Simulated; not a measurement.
Consider the formal hydrolysis of the Hf–N bond: `C[N](C)[Hf]([F])([Cl])[Cl]` + H₂O → `[OH][Hf]([F])([Cl])[Cl]` + dimethylamine.

Gas-phase electronic energies from the program, PBE0-D4/def2-TZVP geometries. CCSD(T)/CBS adds triple-zeta CCSD(T) − MP2 to the extrapolated MP2 energy (def2 sets, frozen cores). This one scheme is used for every species. DFT in def2-TZVPP. Elements past krypton have def2 core potentials. For Hf outer-core shells are correlated without core-valence functions, which leaves a few kJ/mol of doubt a bond. One conformer a species, not always the lowest.

```json
{"species": "`C[N](C)[Hf]([F])([Cl])[Cl]`", "CAM-B3LYP energy (Eh)": "-1203.15143"}
{"species": "H₂O", "CAM-B3LYP energy (Eh)": "-76.43858"}
{"species": "`[OH][Hf]([F])([Cl])[Cl]`", "CAM-B3LYP energy (Eh)": "-1144.47441"}
{"species": "`CNC`", "CAM-B3LYP energy (Eh)": "-135.14304"}
```

Question: Work out ΔE.

Answer: ΔE = (-1144.47441) + (-135.14304) − (-1203.15143) − (-76.43858) = -0.02744 Eh = -17.2 kcal/mol. CCSD(T)/CBS gives -11.7 kcal/mol.

Largest T1 diagnostic among the species: 0.015.

The D4 term adds +2.9 kcal/mol with B3LYP and +1.8 kcal/mol with PBE0; it sums over pairs of atoms, weighted by their polarisabilities, and B3LYP, whose exchange is more repulsive, gets the larger term. In def2-TZVPP, CCSD(T) changes the Hartree–Fock value by +8.3 kcal/mol (the triples alone add +1.3 kcal/mol) and MP2 changes it by +9.6 kcal/mol. At CCSD(T), def2-SVP lies −2.2 kcal/mol from the extrapolated value and def2-TZVPP +0.5 kcal/mol.

B3LYP here is the variant with VWN-RPA as its local correlation; programs differ in this.

Wall times of runs on species here (3 to 13 atoms): CCSD(T)/def2-SVP single point (4 runs), 0.15 to 9 s each on 2 threads, plus one NVIDIA H100 GPU for one of the runs; PBE0-D4/def2-TZVP vibrational analysis (4 runs), 0.8 s to 2.3 min each on 2 threads, plus one NVIDIA H100 GPU for one of the runs. The processor was AMD EPYC 7R13 (where recorded). Some hosts and some GPUs were shared with other jobs. The program was a development build.
